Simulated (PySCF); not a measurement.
PySCF job for C4H2ClF, SMILES C#C/C(Cl)=C\F, PBE/def2-TZVP. Geometry: ωB97X-D3(BJ)/def2-SVP. The structure was generated by enumeration; whether it is a known compound was not checked.

```python
import numpy as np
from pyscf import gto, scf, dft, lo
from pyscf.data import radii
from pyscf.prop.polarizability import rks as pol

mol = gto.M(
    atom='''
    C     2.23013532   -1.16447214    0.00000000
    C     1.16650889   -0.58904696   -0.00000000
    C    -0.08749808    0.10091244    0.00000000
    Cl   -0.04804044    1.83719975    0.00000000
    C    -1.27598237   -0.51618526   -0.00000000
    F    -1.36912149   -1.83870760    0.00000000
    H     3.17529095   -1.67941693   -0.00000000
    H    -2.23549260    0.00814109    0.00000000
    ''',
    basis='def2-TZVP',
    charge=0,
    spin=0,
    symmetry=True,
    max_memory=1600,
    verbose=4,
)
mf = dft.RKS(mol, xc='pbe').density_fit(auxbasis='def2-universal-jkfit')
mf.grids.level = 3
mf.conv_tol = 1e-10
mf.max_cycle = 100
mf.kernel()
mf.analyze()

# [left out here: the lines that compute and print the populations, bond orders and multipoles]
```

Output:

```
[...]
MO #145 (A" #47), energy= 2.96584776236224 occ= 0
MO #146 (A' #99), energy= 2.98770216407781 occ= 0
MO #147 (A' #100), energy= 3.0043871092018 occ= 0
MO #148 (A' #101), energy= 3.03089869520372 occ= 0
MO #149 (A" #48), energy= 3.03809692536995 occ= 0
MO #150 (A' #102), energy= 3.05302302794513 occ= 0
MO #151 (A' #103), energy= 3.06259091916724 occ= 0
MO #152 (A" #49), energy= 3.1056577043015 occ= 0
MO #153 (A' #104), energy= 3.19681047364217 occ= 0
MO #154 (A' #105), energy= 3.21811159572181 occ= 0
MO #155 (A" #50), energy= 3.24979152537587 occ= 0
MO #156 (A" #51), energy= 3.27352566663004 occ= 0
MO #157 (A' #106), energy= 3.28976503854584 occ= 0
MO #158 (A" #52), energy= 3.31349160395586 occ= 0
MO #159 (A' #107), energy= 3.33344120105826 occ= 0
MO #160 (A' #108), energy= 3.44433331726727 occ= 0
MO #161 (A" #53), energy= 3.45642537322582 occ= 0
MO #162 (A' #109), energy= 3.55746580759157 occ= 0
MO #163 (A' #110), energy= 3.5954175487062 occ= 0
MO #164 (A" #54), energy= 3.69746933213849 occ= 0
MO #165 (A' #111), energy= 3.7228846501301 occ= 0
MO #166 (A' #112), energy= 3.73775746026683 occ= 0
MO #167 (A" #55), energy= 3.85887758634173 occ= 0
MO #168 (A' #113), energy= 3.86740305377687 occ= 0
MO #169 (A' #114), energy= 3.91244014243478 occ= 0
MO #170 (A' #115), energy= 4.00402857291385 occ= 0
MO #171 (A' #116), energy= 4.11898059813453 occ= 0
MO #172 (A" #56), energy= 4.22366361458648 occ= 0
MO #173 (A" #57), energy= 4.29345873102332 occ= 0
MO #174 (A' #117), energy= 4.33811537648019 occ= 0
MO #175 (A' #118), energy= 4.36418743934315 occ= 0
MO #176 (A' #119), energy= 4.49788260101982 occ= 0
MO #177 (A' #120), energy= 4.67143504921743 occ= 0
MO #178 (A' #121), energy= 4.78525959972721 occ= 0
MO #179 (A" #58), energy= 4.81728380830459 occ= 0
MO #180 (A' #122), energy= 4.90807011830414 occ= 0
MO #181 (A' #123), energy= 5.08062905757837 occ= 0
MO #182 (A' #124), energy= 5.17196136044519 occ= 0
MO #183 (A' #125), energy= 5.41710420054073 occ= 0
MO #184 (A" #59), energy= 6.70225055626573 occ= 0
MO #185 (A' #126), energy= 6.70938605394149 occ= 0
MO #186 (A" #60), energy= 6.81622810332279 occ= 0
MO #187 (A' #127), energy= 6.8560533504649 occ= 0
MO #188 (A" #61), energy= 7.07648153635494 occ= 0
MO #189 (A' #128), energy= 7.21943031792706 occ= 0
MO #190 (A' #129), energy= 7.31381162049775 occ= 0
MO #191 (A" #62), energy= 8.14283966020088 occ= 0
MO #192 (A' #130), energy= 8.22278490514587 occ= 0
MO #193 (A" #63), energy= 8.58233236581891 occ= 0
MO #194 (A' #131), energy= 8.7095561679401 occ= 0
MO #195 (A' #132), energy= 8.80451456235232 occ= 0
MO #196 (A" #64), energy= 10.526626959859 occ= 0
MO #197 (A' #133), energy= 10.6017149570764 occ= 0
MO #198 (A' #134), energy= 11.1419739858646 occ= 0
MO #199 (A' #135), energy= 21.9895232363653 occ= 0
MO #200 (A' #136), energy= 22.2341993143555 occ= 0
MO #201 (A' #137), energy= 22.5466044227258 occ= 0
MO #202 (A' #138), energy= 23.1873980481856 occ= 0
MO #203 (A' #139), energy= 25.4664626775787 occ= 0
MO #204 (A' #140), energy= 56.712099940194 occ= 0
 ** Mulliken pop on meta-lowdin orthogonal AOs  **
 ** Mulliken pop  **
pop of  0 C 1s            1.99985
pop of  0 C 2s            1.01243
pop of  0 C 3s            0.00617
pop of  0 C 4s            0.00071
pop of  0 C 5s            0.00015
pop of  0 C 2px           1.10477
pop of  0 C 2py           1.01707
pop of  0 C 2pz           1.00903
pop of  0 C 3px           0.00460
pop of  0 C 3py           0.00156
pop of  0 C 3pz           0.00141
pop of  0 C 4px           0.00170
pop of  0 C 4py           0.00091
pop of  0 C 4pz           0.00047
pop of  0 C 3dxy          0.00177
pop of  0 C 3dyz          0.00004
pop of  0 C 3dz^2         0.00082
pop of  0 C 3dxz          0.00013
pop of  0 C 3dx2-y2       0.00085
pop of  0 C 4dxy          0.00014
pop of  0 C 4dyz          0.00007
pop of  0 C 4dz^2         0.00002
pop of  0 C 4dxz          0.00024
pop of  0 C 4dx2-y2       0.00024
pop of  0 C 4f-3          0.00204
pop of  0 C 4f-2          0.00016
pop of  0 C 4f-1          0.00030
pop of  0 C 4f+0          0.00014
pop of  0 C 4f+1          0.00097
pop of  0 C 4f+2          0.00006
pop of  0 C 4f+3          0.00034
pop of  1 C 1s            1.99984
pop of  1 C 2s            0.93635
pop of  1 C 3s            0.00699
pop of  1 C 4s            0.00077
pop of  1 C 5s            0.00020
pop of  1 C 2px           1.05403
pop of  1 C 2py           1.01481
pop of  1 C 2pz           0.99939
pop of  1 C 3px           0.00494
pop of  1 C 3py           0.00395
pop of  1 C 3pz           0.00109
pop of  1 C 4px           0.00134
pop of  1 C 4py           0.00065
pop of  1 C 4pz           0.00019
pop of  1 C 3dxy          0.00172
pop of  1 C 3dyz          0.00009
pop of  1 C 3dz^2         0.00089
pop of  1 C 3dxz          0.00057
pop of  1 C 3dx2-y2       0.00097
pop of  1 C 4dxy          0.00030
pop of  1 C 4dyz          0.00011
pop of  1 C 4dz^2         0.00005
pop of  1 C 4dxz          0.00022
pop of  1 C 4dx2-y2       0.00046
pop of  1 C 4f-3          0.00180
pop of  1 C 4f-2          0.00026
pop of  1 C 4f-1          0.00028
pop of  1 C 4f+0          0.00024
pop of  1 C 4f+1          0.00087
pop of  1 C 4f+2          0.00014
pop of  1 C 4f+3          0.00055
pop of  2 C 1s            1.99986
pop of  2 C 2s            0.95315
pop of  2 C 3s            0.00522
pop of  2 C 4s            0.00135
pop of  2 C 5s            0.00015
pop of  2 C 2px           1.04171
pop of  2 C 2py           0.89503
pop of  2 C 2pz           1.12142
pop of  2 C 3px           0.00488
pop of  2 C 3py           0.00639
pop of  2 C 3pz           0.00141
pop of  2 C 4px           0.00192
pop of  2 C 4py           0.00156
pop of  2 C 4pz           0.00025
pop of  2 C 3dxy          0.00243
pop of  2 C 3dyz          0.00197
pop of  2 C 3dz^2         0.00288
pop of  2 C 3dxz          0.00106
pop of  2 C 3dx2-y2       0.00173
pop of  2 C 4dxy          0.00025
pop of  2 C 4dyz          0.00016
pop of  2 C 4dz^2         0.00016
pop of  2 C 4dxz          0.00009
pop of  2 C 4dx2-y2       0.00051
pop of  2 C 4f-3          0.00143
pop of  2 C 4f-2          0.00003
pop of  2 C 4f-1          0.00084
pop of  2 C 4f+0          0.00081
pop of  2 C 4f+1          0.00076
pop of  2 C 4f+2          0.00005
pop of  2 C 4f+3          0.00020
pop of  3 Cl 1s           1.99999
pop of  3 Cl 2s           1.99963
pop of  3 Cl 3s           1.86769
pop of  3 Cl 4s           0.00322
pop of  3 Cl 5s           0.00022
pop of  3 Cl 2px          1.99990
pop of  3 Cl 2py          1.99985
pop of  3 Cl 2pz          1.99990
pop of  3 Cl 3px          1.96154
pop of  3 Cl 3py          1.21779
pop of  3 Cl 3pz          1.93426
pop of  3 Cl 4px          0.00254
pop of  3 Cl 4py          0.00533
pop of  3 Cl 4pz          0.00146
pop of  3 Cl 5px          0.00014
pop of  3 Cl 5py          0.00043
pop of  3 Cl 5pz          0.00015
pop of  3 Cl 6px          0.00015
pop of  3 Cl 6py          0.00006
pop of  3 Cl 6pz          0.00005
pop of  3 Cl 3dxy         0.00204
pop of  3 Cl 3dyz         0.00598
pop of  3 Cl 3dz^2        0.00249
pop of  3 Cl 3dxz         0.00030
pop of  3 Cl 3dx2-y2      0.00686
pop of  3 Cl 4dxy         0.00050
pop of  3 Cl 4dyz         0.00007
pop of  3 Cl 4dz^2        0.00001
pop of  3 Cl 4dxz         0.00003
pop of  3 Cl 4dx2-y2      0.00006
pop of  3 Cl 4f-3         0.00037
pop of  3 Cl 4f-2         0.00003
pop of  3 Cl 4f-1         0.00024
pop of  3 Cl 4f+0         0.00011
pop of  3 Cl 4f+1         0.00002
pop of  3 Cl 4f+2         0.00016
pop of  3 Cl 4f+3         0.00021
pop of  4 C 1s            1.99986
pop of  4 C 2s            0.96559
pop of  4 C 3s            0.00703
pop of  4 C 4s            0.00070
pop of  4 C 5s            0.00014
pop of  4 C 2px           1.09531
pop of  4 C 2py           0.71277
pop of  4 C 2pz           1.02002
pop of  4 C 3px           0.00808
pop of  4 C 3py           0.01320
pop of  4 C 3pz           0.00162
pop of  4 C 4px           0.00103
pop of  4 C 4py           0.00066
pop of  4 C 4pz           0.00004
pop of  4 C 3dxy          0.00384
pop of  4 C 3dyz          0.00361
pop of  4 C 3dz^2         0.00180
pop of  4 C 3dxz          0.00060
pop of  4 C 3dx2-y2       0.00210
pop of  4 C 4dxy          0.00032
pop of  4 C 4dyz          0.00009
pop of  4 C 4dz^2         0.00012
pop of  4 C 4dxz          0.00008
pop of  4 C 4dx2-y2       0.00069
pop of  4 C 4f-3          0.00106
pop of  4 C 4f-2          0.00003
pop of  4 C 4f-1          0.00050
pop of  4 C 4f+0          0.00043
pop of  4 C 4f+1          0.00075
pop of  4 C 4f+2          0.00011
pop of  4 C 4f+3          0.00030
pop of  5 F 1s            1.99995
pop of  5 F 2s            1.82253
pop of  5 F 3s            0.00430
pop of  5 F 4s            0.00061
pop of  5 F 5s            0.00002
pop of  5 F 2px           1.94970
pop of  5 F 2py           1.53136
pop of  5 F 2pz           1.88546
pop of  5 F 3px           0.00388
pop of  5 F 3py           0.00171
pop of  5 F 3pz           0.00168
pop of  5 F 4px           0.00008
pop of  5 F 4py           0.00010
pop of  5 F 4pz           0.00014
pop of  5 F 3dxy          0.00136
pop of  5 F 3dyz          0.00157
pop of  5 F 3dz^2         0.00118
pop of  5 F 3dxz          0.00002
pop of  5 F 3dx2-y2       0.00335
pop of  5 F 4dxy          0.00013
pop of  5 F 4dyz          0.00011
pop of  5 F 4dz^2         0.00015
pop of  5 F 4dxz          0.00000
pop of  5 F 4dx2-y2       0.00039
pop of  5 F 4f-3          0.00015
pop of  5 F 4f-2          0.00000
pop of  5 F 4f-1          0.00009
pop of  5 F 4f+0          0.00003
pop of  5 F 4f+1          0.00000
pop of  5 F 4f+2          0.00005
pop of  5 F 4f+3          0.00007
pop of  6 H 1s            0.80668
pop of  6 H 2s            0.00692
pop of  6 H 3s            0.00411
pop of  6 H 2px           0.00086
pop of  6 H 2py           0.00036
pop of  6 H 2pz           0.00019
pop of  7 H 1s            0.84991
pop of  7 H 2s            0.00662
pop of  7 H 3s            0.00347
pop of  7 H 2px           0.00082
pop of  7 H 2py           0.00045
pop of  7 H 2pz           0.00026
 [note: PySCF takes these on meta-Lowdin orbitals]
 ** Mulliken atomic charges  **
charge of    0C =     -0.16915
charge of    1C =     -0.03407
charge of    2C =     -0.04967
charge of    3Cl =     -0.01379
charge of    4C =      0.15753
charge of    5F =     -0.21019
charge of    6H =      0.18087
charge of    7H =      0.13847
Dipole moment(X, Y, Z, Debye): -0.12634, -0.22309,  0.00000
Mulliken charges [-0.0849  0.0059 -0.0391 -0.079   0.0235 -0.126   0.1732  0.1264] spin [0. 0. 0. 0. 0. 0. 0. 0.]
lowdin charges [-0.0532 -0.1028 -0.4829  0.4263 -0.2845  0.2299  0.1341  0.1331] spin [0. 0. 0. 0. 0. 0. 0. 0.]
meta_lowdin charges [-0.1692 -0.0341 -0.0497 -0.0138  0.1575 -0.2102  0.1809  0.1385] spin [0. 0. 0. 0. 0. 0. 0. 0.]
IAO charges [-0.1963 -0.0268 -0.0839  0.0085  0.1424 -0.2217  0.2097  0.168 ] spin [0. 0. 0. 0. 0. 0. 0. 0.]
bond order C1-C2: Mayer 2.600, Wiberg (Lowdin) 2.871
bond order C1-C3: Mayer -0.050, Wiberg (Lowdin) 0.294
bond order C2-C3: Mayer 1.233, Wiberg (Lowdin) 1.334
bond order C2-Cl4: Mayer -0.009, Wiberg (Lowdin) 0.155
bond order C3-Cl4: Mayer 1.068, Wiberg (Lowdin) 1.641
bond order C2-C5: Mayer 0.016, Wiberg (Lowdin) 0.261
bond order C3-C5: Mayer 1.693, Wiberg (Lowdin) 1.900
bond order Cl4-C5: Mayer 0.126, Wiberg (Lowdin) 0.243
bond order C3-F6: Mayer -0.005, Wiberg (Lowdin) 0.181
bond order C5-F6: Mayer 1.149, Wiberg (Lowdin) 1.813
bond order C1-H7: Mayer 0.988, Wiberg (Lowdin) 0.913
bond order C2-H7: Mayer -0.017, Wiberg (Lowdin) 0.124
bond order C3-H8: Mayer -0.037, Wiberg (Lowdin) 0.111
bond order C5-H8: Mayer 0.974, Wiberg (Lowdin) 0.866
dipole / D [-0.1263 -0.2231  0.    ] traceless quadrupole (Buckingham) / D A [[ 8.5821 -5.8316  0.    ]
 [-5.8316 -4.0092  0.    ]
 [ 0.      0.     -4.5729]]
ESP charges [-0.532   0.2978 -0.2259 -0.0262  0.1367 -0.1145  0.34    0.1242]
Isotropic polarizability 61.2555136965
Polarizability anisotropy 42.1425408272
 [note: in bohr^3; PySCF takes this from the diagonal elements only (82.45, 66.63, 34.69). It leaves out xy = -8.12, so the rotation-invariant anisotropy is larger]
```

The run converged.
